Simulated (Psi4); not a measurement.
CH6BF2N (SMILES CB(F)F.N), singlet, geometry from GFN2-xTB; PBE/def2-SV(P) run with Psi4.

Psi4 was given this input:
```
memory 2 GB

molecule mol {
0 1
B    -0.032519    0.082311    0.187742
F     1.168544    0.016799    0.849338
F    -0.965512   -0.714329    0.803606
C    -0.521337    1.538375   -0.284679
H    -0.739566    2.156731    0.581279
H    -1.429299    1.487690   -0.879802
H     0.240155    2.054276   -0.863611
N     0.317963   -0.849456   -1.220698
H    -0.510296   -0.927339   -1.800627
H     0.590271   -1.764103   -0.870739
H     1.086323   -0.425100   -1.728744
}

set {
  basis def2-sv(p)
  reference rks
}

energy('pbe')
print_variables()
```

What the program printed (banner, timings and long lists left out):

```
   => Loading Basis Set <=

    Name: DEF2-SV(P)
    Role: ORBITAL
    Keyword: BASIS

         ---------------------------------------------------------
                                   SCF
               by Justin Turney, Rob Parrish, Andy Simmonett
                          and Daniel G. A. Smith
                              RKS Reference
         ---------------------------------------------------------

  ==> Geometry <==

    Molecular point group: c1
    Full point group: C1

    Geometry (in Angstrom), charge = 0, multiplicity = 1:

       Center              X                  Y                   Z               Mass
    ------------   -----------------  -----------------  -----------------  -----------------
         B           -0.043959339476     0.121517211540     0.097005323812    11.009305360000
         F            1.157103660524     0.056005211540     0.758601323812    18.998403162730
         F           -0.976952339476    -0.675122788460     0.712869323812    18.998403162730
         C           -0.532777339476     1.577581211540    -0.375415676188    12.000000000000
         H           -0.751006339476     2.195937211540     0.490542323812     1.007825032230
         H           -1.440739339476     1.526896211540    -0.970538676188     1.007825032230
         H            0.228714660524     2.093482211540    -0.954347676188     1.007825032230
         N            0.306522660524    -0.810249788460    -1.311434676188    14.003074004430
         H           -0.521736339476    -0.888132788460    -1.891363676188     1.007825032230
         H            0.578830660524    -1.724896788460    -0.961475676188     1.007825032230
         H            1.074882660524    -0.385893788460    -1.819480676188     1.007825032230

  Running in c1 symmetry.

  Rotational constants: A =      0.15669  B =      0.14469  C =      0.13884 [cm^-1]
  Rotational constants: A =   4697.32596  B =   4337.58199  C =   4162.18137 [MHz]
  Nuclear repulsion =  189.181347664817366

  Charge       = 0
  Multiplicity = 1
  Electrons    = 42
  Nalpha       = 21
  Nbeta        = 21

  ==> Algorithm <==

  SCF Algorithm Type is DF.
  DIIS enabled.
  MOM disabled.
  Fractional occupation disabled.
  Guess Type is SAD.
  Energy threshold   = 1.00e-06
  Density threshold  = 1.00e-06
  Integral threshold = 1.00e-12

  ==> Primary Basis <==

  Basis Set: DEF2-SV(P)
    Blend: DEF2-SV(P)
    Number of shells: 42
    Number of basis functions: 82
    Number of Cartesian functions: 87
    Spherical Harmonics?: true
    Max angular momentum: 2

  ==> DFT Potential <==

   => LibXC <=

    Version 7.1.2
    S. Lehtola, C. Steigemann, M. J. T. Oliveira, and M. A. L. Marques,  SoftwareX 7, 1–5 (2018) (10.1016/j.softx.2017.11.002)

   => Composite Functional: PBE <=

    PBE GGA Exchange-Correlation Functional

    J.P. Perdew et. al., Phys. Rev. Lett., 77(18), 3865-3868, 1996

    Deriv               =              1
    GGA                 =           TRUE
    Meta                =          FALSE

    Exchange Hybrid     =          FALSE
    MP2 Hybrid          =          FALSE

   => Exchange Functionals <=

    1.0000     XC_GGA_X_PBE

   => Correlation Functionals <=

    1.0000     XC_GGA_C_PBE

   => LibXC Density Thresholds  <==

    XC_GGA_C_PBE:  1.00E-12
    XC_GGA_X_PBE:  1.00E-15

   => Molecular Quadrature <=

    Radial Scheme          =       TREUTLER
    Pruning Scheme         =           NONE
    Nuclear Scheme         =       TREUTLER

    Blocking Scheme        =         OCTREE
    BS radius alpha        =              1
    Pruning alpha          =              1
    Radial Points          =             75
    Spherical Points       =            302
    Total Points           =         236158
    Total Blocks           =           1810
    Max Points             =            256
    Max Functions          =             80
    Weights Tolerance      =       1.00E-15

   => Loading Basis Set <=

    Name: (DEF2-SV(P) AUX)
[...]
  Using in-core AOs.

  ==> MemDFJK: Density-Fitted J/K Matrices <==

    J tasked:                   Yes
    K tasked:                    No
    wK tasked:                   No
    Algorithm:                 Core
    Schwarz Cutoff:           1E-12
    Mask sparsity (%):       0.1785
    Fitting Condition:        1E-10

   => Auxiliary Basis Set <=

  Basis Set: (DEF2-SV(P) AUX)
    Blend: DEF2-UNIVERSAL-JKFIT
    Number of shells: 161
    Number of basis functions: 489
    Number of Cartesian functions: 577
    Spherical Harmonics?: true
    Max angular momentum: 4

  Minimum eigenvalue in the overlap matrix is 6.6565453552E-03.
  Reciprocal condition number of the overlap matrix is 1.1574207599E-03.
    Using symmetric orthogonalization.

  ==> Pre-Iterations <==

  SCF Guess: Superposition of Atomic Densities via on-the-fly atomic UHF (no occupation information).

   -------------------------
    Irrep   Nso     Nmo
   -------------------------
     A         82      82
   -------------------------
    Total      82      82
   -------------------------

  ==> Iterations <==

                           Total Energy        Delta E     RMS |[F,P]|

   @DF-RKS iter SAD:  -319.90757873728256   -3.19908e+02   0.00000e+00
   @DF-RKS iter   1:  -319.99794572979516   -9.03670e-02   1.31152e-02 DIIS/ADIIS
   @DF-RKS iter   2:  -319.32843913315276    6.69507e-01   1.83473e-02 DIIS/ADIIS
   @DF-RKS iter   3:  -320.52664928624984   -1.19821e+00   8.96488e-04 DIIS/ADIIS
   @DF-RKS iter   4:  -320.52619887023781    4.50416e-04   9.93251e-04 DIIS/ADIIS
   @DF-RKS iter   5:  -320.52921635758491   -3.01749e-03   8.93361e-05 DIIS
   @DF-RKS iter   6:  -320.52923527131583   -1.89137e-05   3.78144e-05 DIIS
   @DF-RKS iter   7:  -320.52923863647163   -3.36516e-06   1.31252e-05 DIIS
   @DF-RKS iter   8:  -320.52923904959079   -4.13119e-07   1.96579e-06 DIIS
   @DF-RKS iter   9:  -320.52923906085505   -1.12643e-08   4.12942e-07 DIIS
  Energy and wave function converged.

  ==> Post-Iterations <==

   Electrons on quadrature grid:
      Ntotal   =   42.0000171763 ; deviation = 1.718e-05

    Orbital Energies [Eh]
    ---------------------

    Doubly Occupied:

[...]
    Virtual:

[...]
      82A      3.695418

    Final Occupation by Irrep:
              A
    DOCC [    21 ]
    NA   [    21 ]
    NB   [    21 ]

  @DF-RKS Final Energy:  -320.52923906085505

   => Energetics <=

    Nuclear Repulsion Energy =            189.1813476648173662
    One-Electron Energy =                -818.0213401724392952
    Two-Electron Energy =                 347.5945190952555777
    DFT Exchange-Correlation Energy =     -39.2837656484887106
    Empirical Dispersion Energy =           0.0000000000000000
    VV10 Nonlocal Energy =                  0.0000000000000000
    Total Energy =                       -320.5292390608550477

Computation Completed

Properties will be evaluated at   0.000000,   0.000000,   0.000000 [a0]

Properties computed using the SCF density matrix

 Multipole Moments:

 ------------------------------------------------------------------------------------
     Multipole            Electronic (a.u.)      Nuclear  (a.u.)        Total (a.u.)
 ------------------------------------------------------------------------------------

 L = 1.  Multiply by 2.5417464519 to convert [e a0] to [Debye]
 Dipole X            :          1.2137076           -0.9080026            0.3057051
 Dipole Y            :         -3.8759483            3.1117343           -0.7642140
 Dipole Z            :          5.2325931           -7.2016299           -1.9690367
 Magnitude           :                                                    2.1341472

 ------------------------------------------------------------------------------------

  Variable Map:
  ----------------------------------------------------------------------------
[...]
  Array Variable Map:
  ----------------------------------------------------------------------------
[...]
[...]
```
